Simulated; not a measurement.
Total energies of C7H19GaN2O, SMILES `CC(C)[O][Ga]([N](C)C)[N](C)C`.

```tsv
atom	x (Å)	y (Å)	z (Å)
C1	0.616	-2.434	1.126
C2	0.040	-2.502	-0.278
C3	-1.456	-2.761	-0.248
O4	0.358	-1.351	-1.022
Ga5	0.203	0.335	-0.426
N6	-1.432	1.096	-0.173
C7	-1.663	2.262	0.637
C8	-2.620	0.625	-0.834
N9	1.775	1.222	-0.226
C10	1.908	2.645	-0.071
C11	3.035	0.526	-0.217
H12	0.143	-1.620	1.692
H13	1.693	-2.251	1.095
H14	0.440	-3.360	1.678
H15	0.520	-3.340	-0.803
H16	-1.858	-2.781	-1.263
H17	-1.972	-1.976	0.313
H18	-1.677	-3.719	0.229
H19	-2.450	2.076	1.383
H20	-0.763	2.550	1.183
H21	-1.986	3.129	0.039
H22	-2.403	-0.247	-1.452
H23	-3.402	0.340	-0.114
H24	-3.052	1.398	-1.488
H25	0.945	3.146	-0.178
H26	2.581	3.064	-0.835
H27	2.325	2.920	0.910
H28	2.886	-0.537	-0.411
H29	3.710	0.915	-0.994
H30	3.556	0.631	0.747
```

Total charge 0; spin multiplicity 1. Correlated methods include outer-core shells of Ga, which these sets cover unevenly. Scalar relativity is left out up to krypton. The geometry is a stationary point of PBE0-D4/def2-TZVP. It is one conformer, not always the lowest. Basis def2-TZVPP.

RPA on PBE orbitals: Hartree–Fock energy of these orbitals -2383.21435 Eh, correlation -3.45365 Eh (frozen core).

```json
{"functional": "LDA (SPW92)", "energy without D4 (Eh)": "-2380.89511", "D4 term (kJ/mol)": "–"}
{"functional": "PBE", "energy without D4 (Eh)": "-2387.07307", "D4 term (kJ/mol)": "-80.3"}
{"functional": "revPBE", "energy without D4 (Eh)": "-2387.67312", "D4 term (kJ/mol)": "-236.7"}
{"functional": "BLYP", "energy without D4 (Eh)": "-2387.81961", "D4 term (kJ/mol)": "-170.2"}
{"functional": "r2SCAN", "energy without D4 (Eh)": "-2387.69581", "D4 term (kJ/mol)": "-23.2"}
{"functional": "B97M-V", "energy without D4 (Eh)": "-2387.57707", "D4 term (kJ/mol)": "–"}
{"functional": "PBE0", "energy without D4 (Eh)": "-2387.17116", "D4 term (kJ/mol)": "-69.4"}
{"functional": "B3LYP", "energy without D4 (Eh)": "-2388.04154", "D4 term (kJ/mol)": "-126.3"}
{"functional": "r2SCANh", "energy without D4 (Eh)": "-2387.66500", "D4 term (kJ/mol)": "-24.4"}
{"functional": "r2SCAN0", "energy without D4 (Eh)": "-2387.62194", "D4 term (kJ/mol)": "-26.7"}
{"functional": "HSE06 (plane-wave form)", "energy without D4 (Eh)": "-2387.14410", "D4 term (kJ/mol)": "-64.9"}
{"functional": "BHLYP", "energy without D4 (Eh)": "-2387.66671", "D4 term (kJ/mol)": "-95.7"}
{"functional": "CAM-B3LYP", "energy without D4 (Eh)": "-2387.86295", "D4 term (kJ/mol)": "-70.7"}
{"functional": "LC-ωPBE", "energy without D4 (Eh)": "-2387.45250", "D4 term (kJ/mol)": "–"}
{"functional": "ωB97X-V", "energy without D4 (Eh)": "-2387.67346", "D4 term (kJ/mol)": "–"}
{"functional": "ωB97M-V", "energy without D4 (Eh)": "-2387.65010", "D4 term (kJ/mol)": "–"}
{"functional": "B2PLYP", "energy without D4 (Eh)": "-2387.21186", "D4 term (kJ/mol)": "–"}
{"functional": "PBE-QIDH", "energy without D4 (Eh)": "-2386.78309", "D4 term (kJ/mol)": "–"}
```

B3LYP takes the VWN-RPA correlation (the form of Gaussian; ORCA's B3LYP/G). HSE06 is the plane-wave form, built on full-range PBE exchange. The double hybrids freeze the cores in their second-order part.

LC-ωPBE has ω = 0.4 bohr⁻¹.

Wall times of runs on this molecule (30 atoms): PBE0-D4/def2-TZVPP single point, 2.2 s; LC-wPBE/def2-TZVPP single point, 2.4 s; B97M-V/def2-TZVPP single point, 3 s; wB97X-V/def2-TZVPP single point, 3.2 s; wB97M-V/def2-TZVPP single point, 4.1 s; PBE0-D4/def2-TZVP relaxation, 34 s. They ran on one NVIDIA H100 GPU, with 11 threads of AMD EPYC 7R13. The hosts were shared, and the program was a development build.
